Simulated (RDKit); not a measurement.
Torsional profile of C5H11BO2, SMILES C(C)(C)/C=C\B(O)O. Scanned: dihedral C1–C2–C4–C5 and dihedral C4–C5–B6–O7; all other coordinates were relaxed at GFN2-xTB. The relaxations are local: the two OH groups point different ways (O7–H syn to C5, O8–H anti) and do not reach their best orientation at every point. So y and y + 180°, which would be equivalent with the OH groups fully relaxed, differ here, and the wells are those of this OH arrangement. Heavy atoms are numbered in the order of the SMILES CC(C)/C=C\B(O)O, hydrogens after them in the order of the atoms that carry them; the mirror image has the same energies with the sign of each dihedral reversed.

Computed with UFF // GFN2-xTB in RDKit.

Energy in kcal/mol above the lowest grid point; x is the dihedral C1–C2–C4–C5 (°), y the dihedral C4–C5–B6–O7 (°).

```
|010099836990|
|010179755883|
|222389867896|
|443599859995|
|223798668984|
|422799799972|
|484499999994|
|224269997997|
|322389967897|
|344599958995|
|222689767994|
|010388649971|
```
Scale: ten equal steps from 0.0 (start of '0') to 17.8 (end of '9'), in the order '0123456789'; x runs from -150 to 180, y from -150 (bottom) to 180 (top).

Values above 18 kcal/mol are shown as the top step.

**Question.** List the wells on the grid and the pass between the two lowest.

**Answer.** The six lowest points that lie below all their neighbours on the grid: x = -150, y = 180 (0.0 kcal/mol); x = -90, y = 180 (0.1 kcal/mol); x = -120, y = -30 (4.7 kcal/mol); x = -120, y = 60 (4.8 kcal/mol); x = 60, y = 180 (7.0 kcal/mol); x = 60, y = -90 (10.5 kcal/mol). The lowest path on the grid from the first to the second passes x = -120, y = 180 at 2.0 kcal/mol.
